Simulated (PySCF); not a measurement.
Yb(CH3)3 at several levels of theory

Computed with PySCF 2.14.0 (density fitting, no spin-orbit coupling) at the geometry relaxed with BP86:

```xyz
13
Yb(CH3)3 (singlet in the valence; each metal's 4f electrons, 13 of them, lie in its core potential, out of spins and levels)
Yb    0.0000    0.0000   -0.8087
C     2.1743   -0.0042    0.0258
H     2.9553    0.3418   -0.6953
H     2.2469    0.6792    0.9059
H     2.4920   -1.0133    0.3793
C    -1.0835    1.8851    0.0258
H    -1.7736    2.3885   -0.6953
H    -1.7116    1.6063    0.9059
H    -0.3684    2.6648    0.3793
C    -1.0908   -1.8809    0.0258
H    -1.1817   -2.7302   -0.6953
H    -0.5353   -2.2855    0.9059
H    -2.1236   -1.6515    0.3793
```

```tsv
level	basis	state	HOMO (eV)	gap (eV)	charge on Yb1 (e)	population of f-type functions on Yb1 (polarisation alone where 4f lies in the core)	dipole about the centre of mass (D)	largest force component (eV/Å)
BP86	Yb lcecp-1-SVP with ECP59, C def2-SVP, H def2-SVP	singlet	-5.12	2.78	0.85	0.02	3.78	0.01
wB97X	the same	singlet	-8.66	8.65	1.05	0.02	4.55	0.28
M06-L	the same	singlet	-5.17	3.85	1.20	0.02	4.54	0.32
PBE0	the same	singlet	-6.27	4.56	1.05	0.02	4.22	0.29
```

In the lcecp rows the 4f levels are missing from HOMO and gap, and the state counts the valence alone.

Charges are Mulliken's, which hang on the basis. The relaxation used the grid (50, 194), these runs (75, 302) or, all-electron (x2c bases, spin-free X2C Hamiltonian), (99, 590).

Task: What does PBE with Yb lcecp-1-SVP with ECP59, C def2-SVP, H def2-SVP give here?

Result: state singlet, HOMO (eV) -5.02, gap (eV) 2.70, charge on Yb1 (e) 0.85, population of f-type functions on Yb1 (polarisation alone where 4f lies in the core) 0.02, dipole about the centre of mass (D) 3.77, largest force component (eV/Å) 0.04. Time: 17 s on 2 threads of Intel(R) Xeon(R) Platinum 8259CL CPU @ 2.50GHz (Skylake/Cascade Lake) (shared host), from an already converged density.

In the first row's basis the gap widens with exact exchange: 2.7 to 3.9 eV for PBE, BP86, M06-L (none); 4.6 eV for PBE0 (a fixed share); 8.6 eV for wB97X (rising or full at long range).

No frequency check is given that shows the relaxed geometry to be a minimum, and it was reached by following one of several unstable modes of a saddle point. An lcecp potential fixes the number of 4f electrons, so in runs with it no electron can move into or out of that shell.
